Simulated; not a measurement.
The numbers below are computed, except where a source is named.
Problem. Species: Bk4.25+. Configuration: [Hg] 5f(up 4, down 4) 6p(up 2.5, down 2.25) (fractional occupations, a model configuration). Code: a radial shooting solver on a logarithmic mesh with Libxc functionals. Model: scalar-relativistic Kohn-Sham, PBE, spin-polarised, spherical densities, finite nucleus; Fermi nuclear charge, rms radius 5.82 fm (estimated from 0.836 A^(1/3) + 0.57 fm). Some entries of the table are withheld. Estimate them.

orbital  occ.  eigenvalue (eV)  <1/r> (bohr^-1)
1s up       1        -132106.0            135.3
1s down     1        -132106.0            135.3
2s up       1        -25254.62            31.93
2s down     1        -25254.62            31.93
2p up       3        -20588.22            25.86
2p down     3        -20588.22            25.86
3s up       1        -6518.967            11.71
3s down     1        -6518.961            11.71
3p up       3        -5239.209            10.02
3p down     3        -5239.202            10.02
3d up       5        -4215.523            9.236
3d down     5        -4215.516            9.236
4s up       1        -1745.878            5.128
4s down     1        -1745.867            5.128
4p up       3        -1328.576            4.448
4p down     3        -1328.564            4.448
4d up       5        -938.9881            4.016
4d down     5        -938.9750            4.016
4f up       7        -537.5570            3.678
4f down     7        -537.5442            3.678
5s up       1        -432.0307            2.355
5s down     1        -432.0050            2.355
5p up       3        -299.6409            2.014
5p down     3        -299.6184            2.014
5d up       5        -168.4920            1.688
5d down     5        -168.4581            1.688
6s up       1         -99.4308            1.018
6s down     1         -99.2541            1.019
6p up     2.5              (1)              (2)
6p down  2.25              (3)              (4)
5f up       4         -49.1061            1.165
5f down     4         -48.9990            1.167

Solution. 
(1) 6p up eigenvalue (eV): -66.7942
(2) 6p up <1/r> (bohr^-1): 0.8168
(3) 6p down eigenvalue (eV): -66.5887
(4) 6p down <1/r> (bohr^-1): 0.8168

Run time: the run behind this took 0.35 s of wall time on one thread (processor not recorded).
